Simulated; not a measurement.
Molecule: C₄H₅ (charge 0, doublet). 
Structure (B3LYP-D3(BJ)/def2-TZVP minimum search):
```
C
C 1 1.3445
C 1 1.3564 2 151.49
H 2 1.0747 1 149.93 3 0.00
H 3 1.0811 1 121.15 2 -180.00
H 3 1.0824 5 118.05 1 -180.00
C 2 1.4870 4 146.09 1 180.00
H 7 1.0898 2 119.47 4 -73.81
H 7 1.0898 8 113.46 2 -149.45
```
Charge 0, spin multiplicity 2.

Basis-set convergence of Hartree-Fock and CCSD(T) correlation energies (hartree) with the program. Frozen core in correlated methods unless marked; unrestricted references for open shells; no spin-orbit coupling. No relativistic terms.

The UHF reference is spin-contaminated (<S^2> 0.19 over the pure value in the largest basis). 

| basis | functions | E(HF) | E(corr, CCSD(T)) |
|---|---|---|---|
| aug-cc-pVDZ | 137 | -154.28008 | -0.58528 |
| aug-cc-pVTZ | 299 | [?] | [?] |

Q: Complete the blanks.

A: 
- aug-cc-pVTZ, E(HF): -154.31821
- aug-cc-pVTZ, E(corr, CCSD(T)): -0.68864
